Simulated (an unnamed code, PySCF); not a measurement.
This unnamed-code input computes a CCSD(T)/cc-pVDZ energy:

Unnamed-code input:
```yaml
crystal:
  periodic: [false, false, false]
  atoms:
    - {symbol: O, position_ang: [0.25400641, 0.26960197, 0.01038281]}
    - {symbol: H, position_ang: [-0.60530210, -0.16674528, -0.00407789]}
    - {symbol: H, position_ang: [0.89953523, -0.44384545, -0.02398374]}
    - {symbol: H, position_ang: [-2.32628439, -1.54622504, -0.05500082]}
basis:
  gaussian:
    orbitals: cc-pVDZ
magnetization: {spin_polarized: true, initial_magnetization: 1}
correlation: {method: ccsd_t, electrons: outside_noble_gas}
```

Write an input for the same energy in PySCF and say what it gives.


```python
from pyscf import gto, scf, mp, cc as ccmod

mol = gto.M(
    atom='''
    O     0.25400641    0.26960197    0.01038281
    H    -0.60530210   -0.16674528   -0.00407789
    H     0.89953523   -0.44384545   -0.02398374
    H    -2.32628439   -1.54622504   -0.05500082
    ''',
    basis='cc-pvdz',
    charge=0,
    spin=1,
    verbose=4,
)

mf = scf.UHF(mol)
mf.conv_tol = 1e-10
mf.max_cycle = 100
mf.kernel()
mo, _, stable, _ = mf.stability(return_status=True)
if not stable:
    mf.kernel(mf.make_rdm1(mo, mf.mo_occ))
mp2 = mp.MP2(mf, frozen=1).run()
cc = ccmod.CCSD(mf, frozen=1)
cc.max_cycle = 100
cc.kernel()
et = cc.ccsd_t()
print(f'E(CCSD(T)) = {cc.e_tot + et:.9f}')
```
It gives -76.73989 Eh, and the unnamed code -76.73989 Eh, a difference of 0.00 mEh.
